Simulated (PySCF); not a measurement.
**How methods differ on the ionisation energy of Bk⁷¹⁺**

Bk⁷¹⁺ [Ar] 3d8 [3d3/2^4 3d5/2^4, M_J = 4] → Bk⁷²⁺ [Ar] 3d7 [3d3/2^4 3d5/2^3, M_J = 9/2], as a difference of total energies. All numbers are calculated (PySCF 2.14, the two-component X2C-1e Hamiltonian, in an uncontracted even-tempered set (15 s from 26 bohr⁻², ratio 2.8; 13 p from 34 bohr⁻², ratio 2.8; 8 d from 34 bohr⁻², ratio 2.8; 3 f from 120 bohr⁻², ratio 3)). Correlated levels: [Ne] frozen; the 72 highest virtual spinors dropped. "Screened" scales the spin-orbit matrix elements by Boettger's factors to mimic the two-electron term; Breit and QED terms are absent.

```tsv
method	ionisation energy (eV)
GHF (spin-free)	8957.8
GMP2 (spin-free)	8959.0
GHF (screened spin-orbit)	8859.5
GMP2 (screened spin-orbit)	8860.6
```

Breit and QED terms and the two-electron picture change are absent.

The spin-free rows relax to the high-spin LS determinant and lack the spin-orbit shift.

The labels give the starting determinants; with spin-orbit coupling the two ends relaxed to ⟨J²⟩ = 20.00, ⟨L²⟩ = 13.57, ⟨S²⟩ = 1.88 and ⟨J²⟩ = 24.75, ⟨L²⟩ = 16.79, ⟨S²⟩ = 2.52.

For comparison: 8850 ± 60 eV (theoretical estimate listed by NIST; NIST Atomic Spectra Database, ionization energies).
